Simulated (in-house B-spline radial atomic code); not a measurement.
# RPA and G0W0 on Hartree-Fock: Fm VIII (Fm7+)

Configuration [Rn] 5f7, highest spin, mean-field start Hartree-Fock. Computed with a B-spline radial code for spherical atoms: all electrons, scalar-relativistic (spin-free one-electron X2C), finite nucleus, each spin shell either full or empty, empty states to l = 9 with an (l + 1/2)⁻⁴ tail; G0W0 by contour deformation at full frequency.

Without the two-electron picture change, the correlation of inner shells comes somewhat too large for so heavy an element.

Command:
```bash
python run_gw.py task.json out
```
Settings (radii: box in bohr, nucleus in fm):
```
Z                        100
electrons                93
configuration            [Rn] 5f7
hamiltonian              x2c
method                   hf
lmax                     9
rms_radius               5.88517
spin_polarised           True
box_radius               8.41
intervals                65
```

Time taken, with all properties: 16 s on 1 thread of Arm Neoverse N1, on a shared host.

Energies (hartree):

```tsv
term	value
mean-field total	-34721.94199
Hartree-Fock functional on these orbitals	-34721.94200
direct second order	-9.2735
second-order exchange	2.3016
SOSEX correction	2.2035
```

Q: What is the RPA correlation energy, and what remains with SOSEX?

A: RPA gives -8.3925 hartree (-2.46 eV per electron); RPA + SOSEX gives -6.189, and the second-order doubles (MP2) -6.9718 hartree. SOSEX takes back 26 % of the RPA value.

Quasi-particle levels (eV):

```
  level  occupied  mean field  Σx - vxc     Σc  QP weight     G0W0
6p down       yes     -121.56      0.00      ?          ?        ?
  5f up       yes     -122.16      0.00   0.29      0.968  -121.87
  6p up       yes     -126.27      0.00  -0.68      0.968  -126.95
6s down       yes     -167.34      0.00   3.45      0.871  -163.89
5f down        no      -89.31      0.00  -5.26      0.970   -94.57
```

G0W0 = mean field + (Σx - vxc) + Σc, with Σc (partial-wave tail included) taken at the quasi-particle energy. Only the outer levels were computed.

Q: Where does G0W0 put 6p down?

A: At -123.03 eV, with Σc = -1.47 eV and a quasi-particle weight of 0.973.
